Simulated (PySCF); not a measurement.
Job file and geometry (Å, from GFN2-xTB) of an NMR shielding run on SMILES C=[CH][GaH2-][N+]#C[C@H](C)C=O, C$_{6}$H$_{10}$GaNO, PySCF 2.14.0, density-fitted response routines, GIAO PBE0/pcSseg-1 NMR shielding, non-relativistic, gas phase; density fitting, a coarse starting grid and PySCF grid level 2 are the driver's defaults:

```
$ OMP_NUM_THREADS=1 python probes_run.py task.json out

{"job": {"kind": "nmr", "xc": "PBE0", "basis": "pcSseg-1"}, "charge": 0, "multiplicity": 1}
C      3.116281     1.143470    -0.937184
C      2.560013     0.042294    -1.437511
Ga     2.295588    -1.563155    -0.280955
N      0.311540    -1.447280     0.095518
C     -0.695309    -1.031039     0.460669
C     -1.943705    -0.470237     0.877228
C     -2.914382    -0.341273    -0.302257
C     -1.691038     0.886189     1.556915
O     -2.361735     1.848523     1.363622
H      3.312312     2.034497    -1.522118
H      3.411521     1.194471     0.104676
H      2.297549     0.051160    -2.497494
H      2.278302    -2.990707    -0.862152
H      2.679635    -1.429055     1.215368
H     -2.371568    -1.120446     1.654306
H     -3.163129    -1.319294    -0.704812
H     -2.470421     0.263248    -1.089592
H     -3.821439     0.150677     0.039506
H     -0.839817     0.872578     2.258805
```

Task: What does the program print?

Result: 
```
coarse grid: 73520 points
cycle   1  E = -2288.2559028756  dE =  5.903e-01  |g| = 1.268e+00  |ddm| = 4.006e+00
cycle   2  E = -2287.5772506347  dE =  6.787e-01  |g| = 2.251e+00  |ddm| = 2.732e+00
cycle   3  E = -2288.4457882765  dE = -8.685e-01  |g| = 4.741e-01  |ddm| = 2.265e+00
cycle   4  E = -2288.4823687323  dE = -3.658e-02  |g| = 1.252e-01  |ddm| = 3.507e-01
cycle   5  E = -2288.4837874506  dE = -1.419e-03  |g| = 7.732e-02  |ddm| = 1.092e-01
cycle   6  E = -2288.4849897371  dE = -1.202e-03  |g| = 1.001e-02  |ddm| = 4.855e-02
cycle   7  E = -2288.4850066013  dE = -1.686e-05  |g| = 3.111e-03  |ddm| = 9.130e-03
cycle   8  E = -2288.4850084347  dE = -1.833e-06  |g| = 1.084e-03  |ddm| = 2.690e-03
final grid: 156464 points
cycle   9  E = -2288.4850449647  dE =  5.880e-07  |g| = 2.035e-03  |ddm| = 3.219e-03
cycle  10  E = -2288.4850421871  dE =  2.778e-06  |g| = 4.141e-03  |ddm| = 4.344e-03
cycle  11  E = -2288.4850458531  dE = -3.666e-06  |g| = 4.412e-04  |ddm| = 2.964e-03
cycle  12  E = -2288.4850458944  dE = -4.131e-08  |g| = 6.709e-05  |ddm| = 2.689e-04
cycle  13  E = -2288.4850458955  dE = -1.048e-09  |g| = 1.288e-05  |ddm| = 5.165e-05
cycle  14  E = -2288.4850458955  dE = -2.183e-11  |g| = 6.732e-06  |ddm| = 1.474e-05
converged SCF energy = -2288.4850458955

GIAO shielding tensors (ppm)
atom      isotropic    diamagn.    paramagn.     s11        s22        s33       span
  0 C       42.487     255.440    -212.953    -82.594     55.913    154.141    236.735
  1 C       30.109     259.544    -229.435    -98.848     10.417    178.757    277.605
  2 Ga    1515.427    2638.827   -1123.400   1422.773   1544.987   1578.522    155.749
  3 N        5.636     339.795    -334.160   -149.511   -137.577    303.994    453.506
  4 C       55.232     273.526    -218.294    -55.586    -44.492    265.774    321.360
  5 C      147.289     256.880    -109.591    126.772    145.300    169.795     43.023
  6 C      174.217     246.311     -72.094    167.262    170.713    184.676     17.414
  7 C       -6.364     251.561    -257.926   -101.328    -10.985     93.219    194.547
  8 O     -366.503     396.173    -762.676  -1008.071   -471.938    380.502   1388.573
  9 H       25.112      29.943      -4.830     21.755     24.592     28.991      7.236
 10 H       25.437      32.832      -7.395     21.511     24.384     30.416      8.905
 11 H       24.520      32.369      -7.849     21.113     25.129     27.318      6.205
 12 H       27.679      29.090      -1.411     21.221     23.433     38.384     17.163
 13 H       27.329      30.167      -2.837     21.093     23.965     36.930     15.837
 14 H       28.471      29.428      -0.957     23.757     28.348     33.308      9.551
 15 H       30.314      28.643       1.670     25.935     28.568     36.437     10.502
 16 H       30.383      31.179      -0.795     26.330     28.959     35.861      9.531
 17 H       29.765      28.515       1.250     25.088     27.107     37.101     12.013
 18 H       21.885      30.921      -9.036     19.849     20.866     24.939      5.090
```

Relativistic effects, spin–orbit coupling among them, are left out; they matter for Ga and for the light atoms bonded to it.

Size and cost of the density-fitted run: 227 basis functions, 120 s wall time on 1 thread of an Arm Neoverse N1, shared host; peak memory 1.1 GiB.
